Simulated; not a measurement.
Bk I, configuration [Rn] 5f9 7s2. All-electron calculation, scalar-relativistic Kohn-Sham, r2SCAN, spin-polarised, spherical densities, finite nucleus; open shells are filled with parallel spins first (spin-orbit coupling, left out, can overturn this in heavy ions); meta-GGA in the generalised Kohn-Sham scheme; Fermi nuclear charge, rms radius 5.82 fm (estimated from 0.836 A^(1/3) + 0.57 fm). Program: a radial shooting solver on a logarithmic mesh with Libxc functionals.

Local quantities along the radius. ELF = 1/(1 + alpha^2) is the electron localisation function; alpha = (tau - tau_W)/tau_unif compares the Pauli kinetic energy density with that of the uniform gas (summed over spins). tau is taken from the large components.

r (bohr)     ELF    alpha
0.0008416  1.000  0.01858
0.001159   1.000  0.02199
0.001596   0.999  0.02722
0.002216   0.999  0.03601
0.003051   0.997  0.05116
0.004202   0.994  0.08034
0.005833   0.979   0.1453
0.008033   0.918   0.2985
0.01115    0.681   0.6841
0.01536    0.377    1.286
0.02115    0.385    1.263
0.02936    0.653   0.7283
0.04043    0.739   0.5935
0.05612    0.484    1.032
0.07729    0.383    1.268
0.1064     0.677   0.6903
0.1478     0.538   0.9257
0.2035     0.354    1.352
0.2802     0.706   0.6461
0.389      0.489    1.023
0.5357     0.384    1.266
0.7436     0.632   0.7630
1.024      0.440    1.129
1.41       0.512   0.9763
1.958      0.445    1.117
2.696      0.152    2.362
3.713      0.288    1.574
5.154      0.818   0.4715
7.098      0.875   0.3779
9.853      0.363    1.325

On this mesh the ELF has minima near r = 0.018, 0.066, 0.17, 0.46, 1.0, 3.2 bohr, which separate the shells, and maxima near 0.040 (0.74), 0.12 (0.69), 0.28 (0.71), 0.74 (0.63), 1.7 (0.53), 6.0 (0.89).

Self-consistent cycle (total energy in hartree, residual of the potential): 1: -32046.57200, 1e+01; 2: -32050.80804, 6e+00; 3: -32051.75853, 1e+00; 4: -32051.96478, 3e-01; 5: -32052.04434, 7e-02; 6: -32052.05679, 2e-02; 7: -32052.05788, 2e-03; 8: -32052.05789, 5e-04; 9: -32052.05790, 5e-04; 10: -32052.05790, 2e-04; 11: -32052.05790, 1e-05; 12: -32052.05790, 1e-05; 13: -32052.05790, 2e-06.

Run time: the calculation behind this needed 0.34 s of wall time on one thread of Arm Neoverse V2. The host was shared, so the time is rough.
